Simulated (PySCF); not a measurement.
**Working out the ionisation energy of Ra⁺**

Ra⁺ [Rn] 7s1 (2S) → Ra²⁺ [Rn] (1S). All numbers are calculated (PySCF 2.14, the spin-free X2C one-electron Hamiltonian (Gaussian nucleus), in ANO-RCC-VTZP (9s8p5d3f2g, 97 functions)). Frozen: [Xe] 4f14 5d10. Energies in hartree (1 hartree = 27.21139 eV):

```
             part    Ra⁺ (lower)   Ra²⁺ (upper)
              UHF  -24973.358357  -24973.011534
MP2 opposite-spin      -0.111849      -0.101197
    MP2 same-spin      -0.040194      -0.031441
```

What does Hartree-Fock give?

(-24973.011534) − (-24973.358357) = 0.346823 hartree = 9.438 eV.

What do MP2 and SCS-MP2 (6/5 opposite-spin, 1/3 same-spin) give?

The opposite-spin parts differ by 0.290 eV and the same-spin parts by 0.238 eV. MP2: 9.438 + (0.290) + (0.238) = 9.966 eV. SCS-MP2: 9.438 + 1.2 × (0.290) + (0.238)/3 = 9.865 eV.

Measured between the centres of the two terms (NIST): 10.147 eV, so MP2 (valence and next inner shell) is off by -0.181 eV.

What remains against the reference includes basis incompleteness, the frozen core and correlation beyond second order.
